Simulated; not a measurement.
One start relaxed at several levels (unnamed code in def2-TZVP with def2 ECPs; PBE unrestricted, r2SCAN unrestricted, B3LYP (VWN5) unrestricted, PBE0 unrestricted): YF3, multiplicity 1.

```xyz
4

Y     -0.0084    -0.0105    -0.0273
F     -1.5674    -0.9366     0.0749
F      0.0332     1.6879    -0.7116
F      1.5425    -0.7408     0.6640
```
Charge 0, spin multiplicity 1.

Bonds are judged by distance (1.2 times the sum of covalent radii, 1.32 for bridging hydrogen, 1.5 where pieces are held stiffly; atoms across a flat four-ring of two O, N, S or halogen bridges, and doubly bridged s-block atoms, are not joined).

```tsv
level	first stationary point	lowering from it (kcal/mol)	final structure	point group	F–Y bonds (Å)	lowest mode (cm⁻¹)	rough cost (core-s, shared machine)
PBE	minimum	0.0	same bonds, slightly pyramidal	C3v	2.009	23	100
r2SCAN	minimum	0.0	same bonds, slightly pyramidal	C3v	2.001	24	200
B3LYP (VWN5)	minimum	0.0	same bonds, trigonal planar	D3h	2.010	36	100
PBE0	minimum	0.0	same bonds, trigonal planar	D3h	1.997	33	100
```

No other multiplicity that converged ends lower. At the end point <S²> = 0.00. Spin–orbit coupling is left out, which matters for heavy atoms.
